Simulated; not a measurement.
`P[SiH2]CCl`, relaxed with RKS PBE-D4/def2-SVP from a rough embedded geometry. The force threshold is 0.03 eV/Å; the program also tests the step.

The species carries charge 0 and has multiplicity 1.

Start:

```xyz
10

P    -0.045   -1.186   -1.681
Si   -0.203    0.680   -0.605
C     0.214    0.455    1.148
Cl   -0.979   -0.581    2.044
H    -0.828   -2.027   -0.826
H     1.222   -1.669   -1.158
H    -1.580    1.217   -0.770
H     0.737    1.624   -1.198
H     1.251    0.045    1.334
H     0.213    1.442    1.713
```

(1) By how much does the energy fall, and how many steps does the optimiser take? (Best estimate.)

(2) Which bonds change most? (Estimate.)

(3) Give the relaxed structure. (An estimate is asked.)

Answers

(1) The program gave: 0.30 eV, in 7 steps, 1 of them rejected.

(2) Computed: P1–Si2 from 2.160 to 2.273 Å; Si2–C3 from 1.816 to 1.911 Å; Si2–H8 from 1.458 to 1.507 Å; C3–H10 from 1.137 to 1.109 Å.

(3) The program gave:
```xyz
10

P    -0.113   -1.298   -1.774
Si   -0.184    0.668   -0.634
C     0.212    0.480    1.226
Cl   -0.960   -0.654    2.006
H    -0.784   -1.981   -0.695
H     1.196   -1.618   -1.258
H    -1.560    1.252   -0.773
H     0.821    1.617   -1.236
H     1.232    0.078    1.387
H     0.139    1.455    1.750
```
